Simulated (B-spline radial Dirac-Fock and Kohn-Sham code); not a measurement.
Magnetic form factor of the 4d shell of Db⁶⁸⁺

System: Db⁶⁸⁺ in the configuration [Kr] 4d1 (predicted ground configuration).

Model: configuration-average Dirac-Fock orbitals. Program: an atomic code on a B-spline grid. ⟨j_K⟩ is the integral of the 4d radial density with the spherical Bessel function j_K(4πsr), s = sin θ/λ.

```csv
s (Å⁻¹),⟨j0⟩,⟨j2⟩,⟨j4⟩
0,1.0000,0.0000,0.0000
0.09,0.9957,0.0017,0.0000
0.1,0.9946,0.0021,0.0000
0.12,0.9923,0.0031,0.0000
0.15,0.9880,0.0048,0.0000
0.18,0.9827,0.0069,0.0000
0.22,0.9743,0.0102,0.0000
0.26,0.9642,0.0142,0.0001
0.31,0.9495,0.0200,0.0001
0.37,0.9288,0.0281,0.0003
0.45,0.8962,0.0407,0.0006
0.54,0.8536,0.0568,0.0013
0.64,0.7998,0.0768,0.0024
0.77,0.7221,0.1045,0.0048
0.93,0.6187,0.1392,0.0094
1.11,0.4991,0.1753,0.0174
1.33,0.3593,0.2103,0.0310
1.6,0.2124,0.2333,0.0526
```

Radial moments of the shell: ⟨r²⟩ = 0.07291, ⟨r⁴⟩ = 0.007731, ⟨r⁶⟩ = 0.001063 in powers of bohr.

Values without a named source are computed, but for edge energies of neutral atoms, which are taken from tables.
